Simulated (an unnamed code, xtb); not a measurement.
System: SbI2, net charge 0, doublet state. SMILES: [I][Sb][I]

Atoms: Sb1, I2, I3. Bonds: Sb1-I2, Sb1-I3.

Optimised bond lengths (Å) and angles (degrees) at several levels: GFN-FF with xtb; GFN1-xTB with xtb; GFN2-xTB with xtb; B3LYP-D3(BJ)/def2-TZVP with the unnamed code.

```json
[
 {"coordinate": "Sb1-I2", "GFN-FF": "2.701", "GFN1-xTB": "2.706", "GFN2-xTB": "2.751", "B3LYP-D3(BJ)/def2-TZVP": "2.731"},
 {"coordinate": "I2-Sb1-I3", "GFN-FF": "123.7", "GFN1-xTB": "102.8", "GFN2-xTB": "98.3", "B3LYP-D3(BJ)/def2-TZVP": "101.1"}
]
```
